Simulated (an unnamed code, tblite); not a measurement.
Cost and result up the ladder for B(SeMe2)H3 (C2H9BSe) (13 atoms). The state is a singlet with charge 0. Geometry: PBE0-D4/def2-SVP.

```csv
atom,x (Å),y (Å),z (Å)
B1,-0.719,1.625,0.443
Se2,-0.165,-0.321,0.881
C3,1.659,-0.345,0.241
C4,-0.968,-1.282,-0.593
H5,1.690,0.115,-0.756
H6,2.040,-1.375,0.221
H7,2.249,0.259,0.942
H8,-0.738,-0.752,-1.527
H9,-0.601,-2.316,-0.616
H10,-2.053,-1.272,-0.424
H11,-0.069,2.272,1.250
H12,-1.920,1.615,0.668
H13,-0.405,1.777,-0.728
```

The unnamed code on 4 threads of Arm Neoverse V2 on a shared host; xTB runs through tblite. Times are rough, summed over both states, and most runs start from the orbitals of an earlier one. PBE0-D4/def2-TZVP serves as the yardstick here, not as an exact answer. The other state is a doublet.

The xTB rows come from tblite. HOMO above LUMO, or a gap near zero within one spin, warns that the state may not be the lowest or that an electron is smeared out.

Raw xTB energies of ions are shifted by several eV.

```csv
level,functions,vertical IE (eV),difference from PBE0-D4/def2-TZVP (eV),remarks
PBE-D4/def2-TZVP,195,9.54,-0.19,gap within one spin near zero (+1 doublet)
GFN2-xTB,30,13.22,3.49,–
PBE0-D4/def2-TZVP,195,9.73,0.00,–
GFN1-xTB,39,14.55,4.82,–
```

(1) Estimate how long each takes.

Answers

(1) PBE-D4/def2-TZVP 6.7 s; PBE0-D4/def2-TZVP 10 s. On shared hardware such times vary by a factor of up to 3.
